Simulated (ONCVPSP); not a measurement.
**Pseudopotential generation for vanadium: ONCV, PBE, fully relativistic.**

ONCVPSP 4.0.1 was run on this input:

```
# ATOM AND REFERENCE CONFIGURATION
# atsym  z   nc   nv     iexc    psfile
  V 23.00    5    1        4      upf
#
#   n    l    f
    1    0    2.00
    2    0    2.00
    2    1    6.00
    3    0    2.00
    3    1    6.00
    3    2    2.00
#
# PSEUDOPOTENTIAL AND OPTIMIZATION
# lmax
    2
#
#   l,   rc,      ep,       ncon, nbas, qcut
    0    2.15    0.07    4    8    3.20
    1    1.95    0.03    4    9    3.60
    2    2.15    0.00    3    8    8.80
#
# LOCAL POTENTIAL
# lloc, lpopt,  rc(5),   dvloc0
    4    5    1.35    0.00
#
# VANDERBILT-KLEINMAN-BYLANDER PROJECTORs
# l, nproj, debl
    0    2    2.90
    1    2    1.30
    2    1    3.10
#
# MODEL CORE CHARGE
# icmod, fcfact, rcfact
    3    1.75    1.15
#
# LOG DERIVATIVE ANALYSIS
# epsh1, epsh2, depsh
   -3.00    5.00    0.02
#
# OUTPUT GRID
# rlmax, drl
    6.00    0.01
#
# TEST CONFIGURATIONS
# ncnf
    4
# nvcnf
#   n    l    f
    2
    3    2    3.00
    4    0    2.00
#
    2
    3    2    3.00
    4    0    1.00
#
    1
    3    2    3.00
#
    3
    3    2    3.00
    4    0    1.00
    4    1    1.00
#
```

Command:

```bash
oncvpspr.x < V.dat > V.out
```

Resulting log (shortened: citation, most of the input echo, consistency checks and plot data are left out):

```
ONCVPSP  (Optimized Norm-Conservinng Vanderbilt PSeudopotential)
relativistic version 4.0.1

#   n    l    f        energy (Ha)
    1    0    2.00    -1.9838454D+02
    2    0    2.00    -2.3426545D+01
    2    1    6.00    -1.9683013D+01    -1.9943854D+01
    3    0    2.00    -3.8138106D+00
    3    1    6.00    -2.8295279D+00    -2.8613418D+00
    3    2    2.00    -1.3568225D+00    -1.3599253D+00

Reference configufation results
  iterations    23
  all-electron total energy (Ha)   -9.47145166D+02

Begin loop to  construct optimized pseudo wave functions
and semi-local pseudopoentials for all angular momenta

WARNING wellstate: moderately localized bound state found for n= 4 l=  0
WARNING scattering state with energy  0.05000000
WARNING will be used for the first projector

   Wellstate for l =  0  n =  6 kap= -1
     eigenvalue =   0.0500
     asymptotic potential =   0.5500
     half-point radius =  6.5905

   Wellstate for l =  0  n =  7 kap= -1
     eigenvalue =   2.9500
     asymptotic potential =   3.4500
     half-point radius =  3.7180

Calculating optimized projector #   1

 for l=   0

    Fraction of norm inside rc  0.078783
    Optimizing pswf for qcut=   3.21 a_B^-1,  ecut=   5.15 Ha
    Residual kinetic energy error=  6.15D-04 Ha
 ERROR pspot:  first pseudo wave function has node,          program will stop
 ERROR pspot: try changing psp parameters for this l
```

The run stopped because the optimised pseudo-wave of the first projector has a node, so the radial equation cannot be inverted for a potential.

The run took about 0.36 s on one core of a shared server CPU.
